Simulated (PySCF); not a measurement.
NO (SMILES [N]=O), doublet, geometry from GFN2-xTB.

Input for PySCF:
```python
from pyscf import gto, scf, mcscf
import numpy

mol = gto.Mole()
mol.atom = '''
    N    -0.00000000   -0.00000000   -0.61623737
    O     0.00000000    0.00000000    0.53920770
'''
mol.basis = 'cc-pvdz'
mol.spin = 1
mol.verbose = 3
mol.build()

mf = scf.ROHF(mol)
mf.kernel()
mc = mcscf.CASSCF(mf, 8, 7)
mc.fix_spin_(ss=0.75)
mc.kernel()
occ = numpy.linalg.eigvalsh(mc.fcisolver.make_rdm1(mc.ci, mc.ncas, mc.nelecas))[::-1]
ss = mc.fcisolver.spin_square(mc.ci, mc.ncas, mc.nelecas)[0]
print('natural occupations', occ.round(4), ' <S^2>', round(ss, 4))
```

Q: What does this run give for the natural occupations of the active orbitals, SCF-reference Mulliken (on the basis functions themselves) charges in atom order?

A: 
- natural occupations of the active orbitals: 1.97, 1.97, 1.92, 1.02, 0.07, 0.03, 0.01, 0.00
- SCF-reference Mulliken (on the basis functions themselves) charges in atom order: N1 0.14, O2 -0.14

These values belong to the state on which the SCF converged, which isn't shown to be the lowest.
